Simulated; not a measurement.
```yaml
crystal:
  periodic: [false, false, false]
  atoms:
    - {symbol: C, position_ang: [-1.585740, -0.566117, 1.118373]}
    - {symbol: O, position_ang: [-0.576596, -1.003921, 0.264322]}
    - {symbol: C, position_ang: [0.464559, -0.043122, 0.124675]}
    - {symbol: C, position_ang: [1.586455, -0.703243, -0.662365]}
    - {symbol: Al, position_ang: [-0.127021, 1.598253, -0.845211]}
    - {symbol: H, position_ang: [-1.211088, -0.390509, 2.137702]}
    - {symbol: H, position_ang: [-2.359658, -1.333798, 1.151522]}
    - {symbol: H, position_ang: [-2.046988, 0.371870, 0.759443]}
    - {symbol: H, position_ang: [0.855149, 0.206197, 1.126666]}
    - {symbol: H, position_ang: [2.445269, -0.031911, -0.751998]}
    - {symbol: H, position_ang: [1.922860, -1.617382, -0.163507]}
    - {symbol: H, position_ang: [1.264012, -0.984106, -1.669650]}
    - {symbol: H, position_ang: [0.817398, 2.880479, -0.852473]}
    - {symbol: H, position_ang: [-1.461610, 1.588110, -1.708599]}
basis:
  gaussian: {orbitals: cc-pVTZ, nuclear_model: gaussian}
total_charge: 1
magnetization: {spin_polarized: true, initial_magnetization: 1}
hamiltonian: {xc: {name: B2GP-PLYP}}
accuracy: high
scf: {lower_state_search: full}
output: {forces: true}
```

```sh
$ dft run in.yaml --threads 4 --pin off --events-out ev --progress --plain --max-ram 10444MiB
```

Shortened log:

```
Functional definition: B2GP-PLYP
5156 factors; integrals over basis functions are off by at most 9.9e-9 eV
mean field evaluation 1: about -11860.1453 eV, gradient 5.0e1 eV
mean field evaluation 2: about -11860.3588 eV, gradient 5.0e1 eV
mean field evaluation 4: about -11870.2542 eV, gradient 2.4e1 eV
mean field evaluation 8: about -11872.8437 eV, gradient 1.3e0 eV
mean field evaluation 16: about -11874.1014 eV, gradient 9.8e0 eV
mean field evaluation 32: about -11875.0034 eV, gradient 2.8e-1 eV
mean field evaluation 96: about -11875.0073 eV, gradient 9.2e-6 eV
mean field -11875.00727592 eV, -436.3984682211 hartree, gradient 2.5e-8 eV, S^2 0.763107; 7 other end points of the search recorded, 0 dependent functions left out
9 core orbitals not correlated: weight in the atoms' cores, before any rotation towards them, 1.000 or more for the frozen orbitals, at most 0.000 for the correlated occupied ones
reference -11875.00730025 eV, -436.3984691152 hartree; 15, 14 occupied and 256, 257 virtual orbitals, 5156 factors
second order -25.90492676 eV of doubles, -0.00000000 eV of singles
Total energy: -11884.33307389 eV, -436.7411849751 hartree
Atom 0 at    -1.585740    -0.566117     1.118373 Å, force    -1.584431     0.181423     1.405569 eV/Å
Atom 1 at    -0.576596    -1.003921     0.264322 Å, force     2.009294     2.633717    -1.144199 eV/Å
Atom 2 at     0.464559    -0.043122     0.124675 Å, force     0.298276    -5.156453     1.544573 eV/Å
Atom 3 at     1.586455    -0.703243    -0.662365 Å, force     0.162047     0.612329    -0.978237 eV/Å
Atom 4 at    -0.127021     1.598253    -0.845211 Å, force    -0.603807     2.133377    -1.481909 eV/Å
Atom 5 at    -1.211088    -0.390509     2.137702 Å, force     0.006042    -0.100972    -0.322283 eV/Å
Atom 6 at    -2.359658    -1.333798     1.151522 Å, force     0.228186     0.156210    -0.061164 eV/Å
Atom 7 at    -2.046988     0.371870     0.759443 Å, force     0.152651    -0.430228    -0.003112 eV/Å
Atom 8 at     0.855149     0.206197     1.126666 Å, force    -0.637294     0.942448    -0.109059 eV/Å
Atom 9 at     2.445269    -0.031911    -0.751998 Å, force    -0.154507    -0.119273     0.048057 eV/Å
Atom 10 at     1.922860    -1.617382    -0.163507 Å, force    -0.236305     0.224511     0.133003 eV/Å
Atom 11 at     1.264012    -0.984106    -1.669650 Å, force     0.080443    -0.010763     0.174370 eV/Å
Atom 12 at     0.817398     2.880479    -0.852473 Å, force     0.073366    -0.601528     0.357083 eV/Å
Atom 13 at    -1.461610     1.588110    -1.708599 Å, force     0.206036    -0.464797     0.437309 eV/Å
Dipole moment:     0.081912     0.181970     0.243070 e Å
```

Run time 110 s (4 threads of an INTEL XEON PLATINUM 8581C on a shared host); peak host memory 3 GiB.

Hardware for the timed runs behind this: 4 threads of Intel Xeon Platinum 8581C. The machines were shared, and the program was a development build.
